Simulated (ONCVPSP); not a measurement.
# Cutoff test, francium (Fr), ONCV

Fr (Z = 87), optimised norm-conserving Vanderbilt (ONCV), made with ONCVPSP 4.0.1 (PBE, scalar-relativistic). Core [Xe] 4f14 5d10, reference 6s2 6p6 7s1. Waves: 6s+7s: rc 3.20 bohr, ncon 4, nbas 8, qcut 3.6 1/bohr, 2 projectors; 6p: rc 2.35 bohr, ncon 4, nbas 7, qcut 4.1 1/bohr, 2 projectors, debl 2.2 Ha; d scattering state at 0.31 Ha: rc 2.40 bohr, ncon 4, nbas 8, qcut 3.7 1/bohr, 2 projectors, debl 2 Ha. Local part: polynomial inside 2.30 bohr (lpopt 1, dvloc0 2 Ha). Core correction: polynomial model core, fcfact 0.65.

Q: For each optimised wave give the share of its norm inside rc, the residual kinetic energy above qcut (Ha) and the cutoffs (Ha) for errors of 10, 1, 0.1 and 0.01 mHa per electron.

A:

| wave | norm inside rc | residual KE | 10 mHa | 1 mHa | 0.1 mHa | 0.01 mHa |
| --- | --- | --- | --- | --- | --- | --- |
| 6s | 0.981 | 3.1e-06 | 1.5 | 3.4 | 4.9 | 5.9 |
| 7s | 0.089 | 8.1e-06 | 1.2 | 3.2 | 5.0 | 6.8 |
| 6p | 0.600 | 5.3e-04 | 4.7 | 7.7 | 21.5 | 27.2 |
| p projector 2 | 0.125 | 2.7e-03 | 6.8 | 10.0 | 28.2 | 34.2 |
| d projector 1 | 0.120 | 2.3e-05 | 2.0 | 2.9 | 4.7 | 10.5 |
| d projector 2 | 0.151 | 5.0e-03 | 4.9 | 35.9 | 53.0 | 67.8 |

The occupied waves need 7.7 Ha and 22 Ha for 1 and 0.1 mHa. The cutoffs count occupied waves only; projector 2 of the d channel, the hardest unoccupied one, needs 36 Ha at the loose tolerance. Its largest configuration-test error is -359 meV.

Cost: the ONCVPSP run behind this needed 5.4 s (wall time) on one thread (processor not recorded).
